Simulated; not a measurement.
C₄H₃O, charge -1, singlet, geometry from GFN2-xTB (a gas-phase anion, which may not be bound at this level); the program with CCSD/STO-3G.

Starting point, a job that works:

Here is a job for the program.
Input:
```yaml
crystal:
  periodic: [false, false, false]
  atoms:
    - {symbol: O, position_ang: [-0.00434124, 0.04793050, 1.16904018]}
    - {symbol: C, position_ang: [0.01699507, 1.22054995, 0.39478422]}
    - {symbol: C, position_ang: [-0.01760528, -1.04457952, 0.36698234]}
    - {symbol: C, position_ang: [0.01553600, 0.75294446, -0.91996930]}
    - {symbol: C, position_ang: [-0.00610386, -0.66403323, -0.93846348]}
    - {symbol: H, position_ang: [-0.03459745, -2.01935969, 0.83917224]}
    - {symbol: H, position_ang: [0.02893664, 1.37399554, -1.81376634]}
    - {symbol: H, position_ang: [-0.01254091, -1.32736979, -1.79773000]}
basis:
  gaussian:
    orbitals: STO-3G
total_charge: -1
magnetization: {spin_polarized: false}
correlation: {method: ccsd}
```

It converges to -225.27045 Eh.

Edit:
```diff
   gaussian:
-    orbitals: STO-3G
+  orbitals: STO-3G
 total_charge: -1
```

### Question
What happens when this is run?

### Answer
The block under gaussian lost its indent. The program stops before any SCF cycle: `Error: YAML parse error: error: line 13 column 11: 'gaussian:' is empty; name the basis at 'orbitals', or remove the key`.

Edit:
```diff
     orbitals: STO-3G
-total_charge: -1
+total_charge: -1.5
 magnetization: {spin_polarized: false}
```

### Question
What does the program do after this edit?

### Answer
The charge isn't a whole number. The program stops before any SCF cycle: `Error: invalid value for 'total_charge': a molecule in open space takes a whole number`.

Edit:
```diff
 correlation: {method: ccsd}
+accuracy: tight
```

### Question
What happens when this is run?

### Answer
accuracy has a value that isn't offered. The program stops before any SCF cycle: `Error: YAML parse error: error: line 18 column 1: unknown variant 'tight', expected one of low, medium, high`.

Edit:
```diff
 magnetization: {spin_polarized: false}
-correlation: {method: ccsd}
+correlation: {method: ccsd, frozen_orbitals: {"O": 0}}
```

### Question
Predict the outcome of the edited job.

### Answer
frozen_orbitals names only one element. The program stops before any SCF cycle: `Error: "frozen_orbitals" has no count for C`.
